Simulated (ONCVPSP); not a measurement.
**LDA (Perdew-Zunger) ONCV dataset for Ga (Z = 31), scalar-relativistic all-electron reference.**

gallium, optimised norm-conserving Vanderbilt (ONCV), made with ONCVPSP 4.0.1 (LDA (Perdew-Zunger), scalar-relativistic). Core [Ar] 3d10, reference 4s2 4p1. Waves: 4s: rc 1.45 bohr, ncon 4, nbas 9, qcut 4.3 1/bohr, 2 projectors, debl 3.6 Ha; 4p: rc 2.35 bohr, ncon 3, nbas 7, qcut 3.4 1/bohr, 3 projectors, debl 1.3 Ha; d scattering state at 0.02 Ha: rc 2.35 bohr, ncon 4, nbas 7, qcut 4.9 1/bohr, 2 projectors, debl 2 Ha. Local part: polynomial inside 1.10 bohr (lpopt 5, dvloc0 1 Ha). Core correction: Teter function, parameters optimised by the program.

All-electron outer shells of the reference configuration (LDA (Perdew-Zunger), scalar-relativistic, ld1.x):

| shell | level (eV) | outermost node (bohr) | outermost maximum (bohr) |
| --- | --- | --- | --- |
| 3p | -98.65 | 0.24 | 0.56 |
| 3d | -19.40 | – | 0.53 |
| 4s | -9.17 | 0.81 | 1.87 |
| 4p | -2.74 | 0.87 | 2.53 |

Q: Does this generation succeed?

A: No. ONCVPSP 4.0.1 stopped with "optimize: ERROR ps0norm > uunorm, code will stop": the continuity conditions at rc already need more norm inside rc than the all-electron wave has, so norm conservation cannot be met. It happened in the s channel.

Run time: the ONCVPSP run behind this lasted 0.28 s of wall time on one thread (processor not recorded).
